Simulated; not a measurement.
Species: Sc3+. Configuration: [Ar].

Method: scalar-relativistic Kohn-Sham, AM05, spin-polarised, spherical densities, finite nucleus; Fermi nuclear charge, rms radius 3.5459 fm; computed with a radial shooting solver on a logarithmic mesh with Libxc functionals.

Energy parts (hartree):
| part | energy |
|---|---|
| total | -760.83919 |
| kinetic | 766.33724 |
| electron-nucleus | -1787.73245 |
| Hartree | 297.01136 |
| exchange-correlation | -36.45535 |

Orbitals (lengths in bohr, moments of r in powers of bohr; <r^-3> diverges for s and p1/2; r(max) is where P^2 peaks; r(90%) holds 90 % of the orbital's charge):
orbital,occ.,eigenvalue (hartree),r(90%),<r^-3>,r(max),<r^2>
1s,2,-162.3832,0.131,-,0.04789,0.007200
2s,2,-18.60734,0.535,-,0.2842,0.1402
2p,6,-15.46883,0.507,222.9,0.2325,0.1172
3s,2,-3.16661,1.58,-,0.9212,1.283
3p,6,-2.36987,1.72,26.43,0.9568,1.489
3d,0,-1.18516,2.22,2.056,1.008,2.244
4s,0,-0.90212,3.96,-,2.500,8.483

The highest occupied level is 3p at -64.488 eV. Summed over all electrons, <r^2> = 12.50 bohr^2, which gives a Langevin (diamagnetic) susceptibility term of -9.9 x 10^-6 cm^3/mol. For comparison, the ionisation energy in NIST's Atomic Spectra Database is 73.489 eV (measured). In exact Kohn-Sham theory the highest level is minus the ionisation energy, but local and semilocal functionals leave it too shallow, through self-interaction and a potential that decays too fast; potentials with the right tail come closer.

Time and hardware: the calculation behind this needed 0.17 s of wall time on one thread (processor not recorded).
